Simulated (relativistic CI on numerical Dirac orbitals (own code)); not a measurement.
Rn L: q coefficients and field-shift factors

These numbers are calculated, not measured: Dirac-Coulomb-Breit CI, orbitals from a KLI potential per configuration, derivatives by finite differences, unscaled Slater integrals, QED left out (own radial code, finite nucleus).

Configurations in the expansion (outside the closed core [Ar] 3d10): 4s²4p⁶4d, 4s²4p⁶4f, 4s²4p⁵4d², 4s²4p⁵4d4f, 4s4p⁶4d², 4s4p⁶4d4f. Double excitations out of closed p, d and f shells are left out; levels of such configurations are missing from the list, as are those of other unlisted configurations, and high levels can miss mixing partners.

With x = (α/α₀)² − 1 an excitation energy changes as ω = ω₀ + qx; K = 2q/ω₀ is the relative enhancement. Terms are leading LS components, so labels can repeat. The field-shift factor is F = δν/δ⟨r²⟩ for the transition from the lowest level.

Lowest level 4s²4p⁶4d ²D3/2.

```csv
Level,ω₀ (cm⁻¹),q (cm⁻¹),K,F (GHz/fm²)
4s²4p⁶4d ²D5/2,344366,353800,2.05,18
4s²4p⁵4d² ⁴D°3/2,1592196,96560,0.121,28.6
4s²4p⁵4d² ⁴D°1/2,1603130,115400,0.144,30.4
4s²4p⁵4d² ⁴F°5/2,1628701,101700,0.125,28.2
4s²4p⁵4d² ²G°7/2,1642721,94420,0.115,25.8
4s²4p⁵4d² ²P°3/2,1727324,110000,0.127,29.2
4s²4p⁵4d² ⁴D°5/2,1906542,445200,0.467,45.1
4s²4p⁵4d² ⁴G°9/2,1936929,445600,0.46,42.2
4s²4p⁵4d² ⁴F°7/2,1944281,451400,0.464,44.5
4s²4p⁵4d² ⁴D°3/2,1965998,453800,0.462,46.7
4s²4p⁵4d² ⁴P°5/2,1970664,451400,0.458,46
4s²4p⁵4d² ²H°11/2,1982358,448600,0.453,42.3
4s²4p⁵4d² ²G°7/2,1990010,445500,0.448,45.9
4s²4p⁵4d² ²S°1/2,2012336,449300,0.447,46.4
4s²4p⁵4d² ²F°7/2,2037701,450900,0.443,47.9
4s²4p⁵4d² ⁴D°5/2,2042363,448200,0.439,46.9
4s²4p⁵4d² ⁴S°3/2,2056034,451900,0.44,48
4s²4p⁵4d² ²G°9/2,2064724,450400,0.436,47.3
4s²4p⁵4d² ²F°5/2,2108232,422800,0.401,53.5
4s²4p⁵4d² ²D°3/2,2183455,492400,0.451,28.2
4s²4p⁵4d² ²P°1/2,2253087,471600,0.419,36.4
4s²4p⁵4d² ⁴G°11/2,2280539,791500,0.694,59.2
4s²4p⁵4d² ²F°7/2,2288311,686800,0.6,63
```

At this charge energies of transitions that change n are usually good to better than 1 %, and those within a shell (Δn = 0) to a few per cent.
